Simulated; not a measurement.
Task: All-electron atom: No in [Rn] 5f13 6d2 7s1 (not the ground configuration). Method: scalar-relativistic Kohn-Sham, PBE, spin-polarised, spherical densities, point nucleus; open shells are filled with parallel spins first (spin-orbit coupling, left out, can overturn this in heavy ions); computed with a radial shooting solver on a logarithmic mesh with Libxc functionals. Some entries of the table are withheld. Estimate them.

orbital  occ.  eigenvalue (hartree)  <1/r> (bohr^-1)
1s up       1             -5530.062            151.4
1s down     1             -5530.062            151.4
2s up       1             -1077.506            35.68
2s down     1             -1077.505            35.68
2p up       3             -854.7443            27.63
2p down     3             -854.7434            27.63
3s up       1             -280.6832            12.96
3s down     1             -280.6774            12.96
3p up       3             -220.3575            10.75
3p down     3             -220.3512            10.75
3d up       5             -176.8639            9.831
3d down     5             -176.8586            9.832
4s up       1             -75.66499            5.674
4s down     1             -75.66079            5.674
4p up       3             -56.08722            4.814
4p down     3             -56.08371            4.814
4d up       5             -39.50977            4.337
4d down     5             -39.50576            4.337
4f up       7             -22.96376            3.996
4f down     7             -22.95776            3.996
5s up       1             -17.63428            2.636
5s down     1             -17.61674            2.637
5p up       3             -11.32958            2.218
5p down     3             -11.30796            2.219
5d up       5              -5.59599            1.868
5d down     5              -5.57165            1.868
6s up       1              -2.50860            1.117
6s down     1              -2.48016            1.119
6p up       3              -1.06462           0.8404
6p down     3              -1.02826           0.8458
5f up       7              -0.39146            1.308
5f down     6              -0.36256            1.313
7s up       1                   (1)           0.3565
7s down     0                   (2)           0.3597
6d up       2              -0.06137              (3)

Result: 
(1) 7s up eigenvalue (hartree): -0.20162
(2) 7s down eigenvalue (hartree): -0.13647
(3) 6d up <1/r> (bohr^-1): 0.4034

The calculation behind this needed 0.42 s on one thread (processor not recorded).
